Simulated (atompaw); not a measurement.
# Logarithmic derivatives: fluorine (F), PAW (atompaw)

```
Element                 : fluorine (F)
Generator               : atompaw 4.2.0.5
Type                    : PAW
Functional              : PBE
Relativity              : scalar-relativistic
Frozen core             : [He]
Valence charge          : 7
Reference configuration : 2s1 2p6
Partial waves           : 2s (bound): rc 1.20 bohr; 2s channel at -0.7 Ry: rc 1.20 bohr; 2p (bound): rc 1.20 bohr; 2p channel at -0.47 Ry: rc 1.20 bohr
Local potential         : vpsmatchnc scheme with l = 2 at 0.5 Ry, radius 0.95 bohr
Core correction         : smooth core density matched at 1.05 bohr
Augmentation charge     : sinc compensation charge, radius 1.00 bohr; PAW radius 1.20 bohr; waves and projectors: custom rrkj gramschmidtortho
```

The phase is arctan(r·u′/u) with u = r·R(r), unwrapped; energies in Ry, scanned from -4 to 5 Ry. A pole is an energy at which the radial function vanishes at the test radius. The pseudo phase is shifted by a multiple of π to meet the all-electron one at the reference energy, and phase errors are pseudo minus all-electron; the curves can meet again beyond the range given. Levels narrower than the energy grid can be missing from the lists of poles.

```tsv
channel	radius (bohr)	reference energy (Ry)	poles, all-electron	poles, pseudo	unbroken range about the reference energy with phases within 0.05 rad	phase error 1 Ry above the reference energy (rad)
s	1.21	-2.23	1.21	1.21	the whole range	-0.000
p	1.21	-0.85	1.94	1.94	the whole range	+0.000
```

Phases in the p channel:

```tsv
E (Ry)	all-electron	pseudo
-4.00	1.028	1.028
-3.76	0.996	0.996
-3.52	0.959	0.959
-3.28	0.915	0.915
-3.04	0.862	0.862
-2.80	0.796	0.796
-2.56	0.714	0.714
-2.32	0.610	0.610
-2.08	0.477	0.477
-1.84	0.307	0.307
-1.60	0.095	0.095
-1.36	-0.150	-0.150
-1.12	-0.405	-0.405
-0.88	-0.641	-0.641
-0.64	-0.840	-0.840
-0.40	-0.998	-0.998
-0.16	-1.121	-1.121
0.08	-1.218	-1.218
0.32	-1.295	-1.295
0.56	-1.358	-1.358
0.80	-1.409	-1.410
1.04	-1.453	-1.453
1.28	-1.490	-1.490
1.52	-1.523	-1.523
1.76	-1.552	-1.552
2.00	-1.577	-1.577
2.24	-1.600	-1.600
2.48	-1.621	-1.622
2.72	-1.641	-1.641
2.96	-1.660	-1.660
3.20	-1.677	-1.678
3.44	-1.694	-1.694
3.68	-1.710	-1.711
3.92	-1.726	-1.727
4.16	-1.741	-1.742
4.40	-1.756	-1.758
4.64	-1.772	-1.773
4.88	-1.787	-1.789
```

Time and hardware: the atompaw run behind this took 1.8 s (wall time) on one thread (processor not recorded).
